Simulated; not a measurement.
A set of 12 reactions (redistribution), with CCSD(T)/CBS values in kJ/mol:

| reaction | ΔE |
| --- | --- |
| `[BH2][Al]([CH3])[O][AlH2]` + `[CH3][SnH2][CH3]` → `[BH2][Al]([CH3])[CH3]` + `[CH3][SnH2][O][AlH2]` | 112.3 |
| `O[SiH2][GeH2][OH]` + `CCB(N)S` → `O[SiH2][GeH2][SH]` + `CCB(N)O` | -70.9 |
| `CBO[SiH](O)F` + `C=CN(C)[SiH2]Cl` → `CN([SiH2]Cl)[SiH](O)F` + `C=COBC` | 89.9 |
| `[SiH3][SnH2][SiH3]` + `CO[CH2][ZnH]` → `[SiH3]O[CH2][ZnH]` + `[CH3][SnH2][SiH3]` | -119.3 |
| `CO[SiH](O)[SiH](O)O` + `CC#C[SiH3]` → `CO[SiH](C)O` + `O[SiH](O)C#C[SiH3]` | -97.8 |
| `[OH][GeH2][CH2][SiH](O)F` + `[OH][SnH3]` → `[OH][GeH2][SnH3]` + `OC[SiH](O)F` | 115.6 |
| `O[SiH](F)[TeH]` + `[CH3][Al]([CH3])[F]` → `[CH3][Al]([CH3])[TeH]` + `O[SiH](F)F` | -40.5 |
| `C=C([SiH3])[SiH2][SiH3]` + `F[SiH3]` → `F[SiH2][SiH3]` + `C=C([SiH3])[SiH3]` | 10.0 |
| `OC[SiH2][AsH2]` + `[Br][InH2]` → `[AsH2][InH2]` + `OC[SiH2]Br` | 5.9 |
| `[CH3][Ge]([OH])([OH])[F]` + `CCOBF` → `[OH][Ge]([OH])([F])[F]` + `CBOCC` | 88.2 |
| `N[SiH2][SnH3]` + `C=C[SiH2][SiH2]O` → `O[SiH2][SiH2][SnH3]` + `C=C[SiH2]N` | -22.7 |
| `O[SiH2][GeH2][OH]` + `C[SiH2][O][GeH3]` → `O[SiH2][O][GeH3]` + `C[SiH2][GeH2][OH]` | -28.9 |

Program: an electronic-structure code. Geometries: PBE0-D4/def2-TZVP. ΔE: electronic, gas phase. CBS: MP2 limit from def2 TZ/QZ plus the TZ coupled-cluster correction, frozen cores. This one scheme is used for every species. Functionals use def2-TZVPP. B3LYP here is the variant with VWN-RPA as its local correlation; programs differ in this. Elements past krypton have def2 core potentials. For As, Br, Ge, In, Sn, Te outer-core shells are correlated without core-valence functions, which leaves a few kJ/mol of doubt a bond. Scalar relativity is left out up to krypton. Each species was taken in one conformer, which may not be the lowest.

Question: Give the mean, mean absolute and largest difference (level minus CCSD(T)/CBS, kJ/mol) for: PBE-D4, r2SCAN-D4, PBE0-D4, B2PLYP, PBE, PBE0, B3LYP, HF/def2-TZVPP, MP2/def2-TZVPP, SCS-MP2/def2-TZVPP, CCSD/def2-TZVPP, CCSD(T)/def2-TZVPP, HF/def2-QZVPP, MP2/def2-QZVPP. (Best estimate.)

Answer: Computed: 
| level | mean | mean absolute | largest |
| --- | --- | --- | --- |
| PBE-D4 | 1.6 | 8.7 | 24.2 |
| r2SCAN-D4 | 0.0 | 3.5 | -9.7 |
| PBE0-D4 | 1.2 | 6.1 | 19.6 |
| B2PLYP | 0.5 | 3.0 | -8.5 |
| PBE | 1.5 | 9.0 | -26.5 |
| PBE0 | 1.0 | 6.6 | -21.8 |
| B3LYP | 0.8 | 6.3 | -21.5 |
| HF/def2-TZVPP | -1.2 | 7.3 | -13.2 |
| MP2/def2-TZVPP | 0.3 | 4.5 | 8.3 |
| SCS-MP2/def2-TZVPP | 0.1 | 3.5 | -7.5 |
| CCSD/def2-TZVPP | -0.1 | 2.3 | 5.8 |
| CCSD(T)/def2-TZVPP | -0.1 | 1.7 | 4.3 |
| HF/def2-QZVPP | -1.4 | 7.6 | -12.5 |
| MP2/def2-QZVPP | 0.3 | 4.1 | 9.4 |

The largest T1 diagnostic in the set is 0.014, for `[SiH3]O[CH2][ZnH]` (customary mark 0.02).

CCSD(T)/CBS is a level of theory with its own doubt, and the functionals carry their triple-zeta basis error, so these figures describe this set and don't rank the functionals.

Wall-clock times of runs on species here (4 to 15 atoms): PBE-D4/def2-TZVPP single point (47 runs), 0.65 to 15 s each on 2 to 4 threads, plus one NVIDIA H100 GPU for 6 of the runs; PBE0-D4/def2-TZVPP single point (47 runs), 0.55 to 13 s each on 2 to 4 threads, plus one NVIDIA H100 GPU for 6 of the runs; MP2/def2-QZVPP single point (42 runs), 4.5 to 60 s each on 2 to 4 threads, plus one NVIDIA H100 GPU for 7 of the runs; CCSD(T)/def2-QZVPP single point (3 runs), 13 s to 1.9 min each on 2 to 4 threads; CCSD(T)/def2-TZVPP single point (45 runs), 1.4 s to 7.2 min each on 2 to 4 threads, plus one NVIDIA H100 GPU for 7 of the runs; PBE0-D4/def2-TZVP vibrational analysis (36 runs), 7.5 s to 5.6 min each on 2 to 4 threads, plus one NVIDIA H100 GPU for 2 of the runs. They ran on various AMD EPYC, Arm Neoverse and Intel Xeon processors (where recorded). Some hosts and some GPUs were shared with other jobs. The program was a development build.
